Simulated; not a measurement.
Exchange energies: the exact (Fock) value of the Kohn-Sham orbitals and density-functional approximations, in hartree. Species: Cd [Kr] 4d10 5s2; F2+ [He] 2s2 2p3; Cu18+ [Ne] 3s1; Eu+ [Xe] 4f7 6s1; Ra [Rn] 7s2. Calculated with a radial shooting solver on a logarithmic mesh with Libxc functionals: non-relativistic Kohn-Sham, LDA (Slater exchange, Perdew-Wang correlation), spin-polarised, spherical densities, point nucleus. Every spin shell is full or empty, so the densities are truly spherical. Functionals are evaluated on that one density, not self-consistently.

\begin{tabular}{lrrrrr}
functional & Cd & F2+ & Cu18+ & Eu+ & Ra \\ \hline
exact & -148.688 & -9.15470 & -46.5845 & -230.122 & -401.209 \\
LDA & -141.44 & -8.2184 & -42.854 & -220.48 & -386.45 \\
PBE & -148.13 & -9.0782 & -46.229 & -229.58 & -399.72 \\
revPBE & -148.34 & -9.1501 & -46.440 & -229.84 & -400.03 \\
RPBE & -148.42 & -9.1706 & -46.498 & -229.93 & -400.15 \\
PW86 & -148.51 & -9.2005 & -46.671 & -229.80 & -399.39 \\
OPTX & -150.52 & -9.1486 & -46.611 & -234.01 & -409.06 \\
SOGGA & -145.33 & -8.7453 & -44.878 & -225.75 & -394.10 \\
B86b & -148.77 & -9.1455 & -46.519 & -230.47 & -401.05 \\
TPSS & -148.35 & -9.1813 & -46.592 & -229.61 & -399.26 \\
revTPSS & -147.40 & -9.1398 & -46.253 & -228.32 & -397.47 \\
TASK & -145.36 & -8.9182 & -45.325 & -225.57 & -394.01 \\
\end{tabular}

Time and hardware: 5 timed runs behind this took 0.15 to 0.47 s of wall time each (median 0.35 s), on one thread (processor not recorded).
